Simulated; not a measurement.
Species: CH7OSi2, charge 0, multiplicity 2. It need not be the lowest isomer of its formula. 
Coordinates optimised at B3LYP-D3(BJ)/def2-TZVP:
SMILES: [CH2][SiH2]O[SiH3]
```xyz
11

C     -2.5327     0.0873     0.0421
Si    -0.9303    -0.6622    -0.4363
O      0.2861     0.2577     0.1635
Si     1.8929     0.5048     0.3415
H     -3.4851    -0.3449    -0.2458
H     -2.6005     0.9935     0.6331
H     -0.8078    -0.7429    -1.9151
H     -0.8155    -2.0445     0.0970
H      2.5396     0.6522    -0.9837
H      2.5118    -0.6375     1.0545
H      2.0888     1.7420     1.1270
```
Charge 0, spin multiplicity 2.

Quantity: atomisation energy (electronic, to ground-state atoms); the coupled-cluster value holds the core correlation from cc-pwCVTZ, in kcal/mol. Correlated levels leave the core frozen unless marked. Open shells are spin-unrestricted. Spin-orbit coupling is left out. No relativistic terms. CBS(X,Y): correlation extrapolated as X^-3; Hartree-Fock from the larger set.

Level to compare with: CCSD(T)/CBS(cc-pV(T+d)Z,cc-pV(Q+d)Z) plus the core term, 898.6 kcal/mol. It is a level with limits of its own, and the differences hold the functionals' basis error too.

Rank these functionals by how close they come to CCSD(T)/CBS(cc-pV(T+d)Z,cc-pV(Q+d)Z), closest first: PBE0/def2-TZVPD; wB97X-V/def2-TZVPD; B3LYP/def2-TZVPD.

wB97X-V/def2-TZVPD (range-separated hybrid with VV10, 898.4 kcal/mol, difference -0.2), B3LYP/def2-TZVPD (global hybrid, 885.9 kcal/mol, difference -12.7), PBE0/def2-TZVPD (global hybrid, 879.5 kcal/mol, difference -19.1)
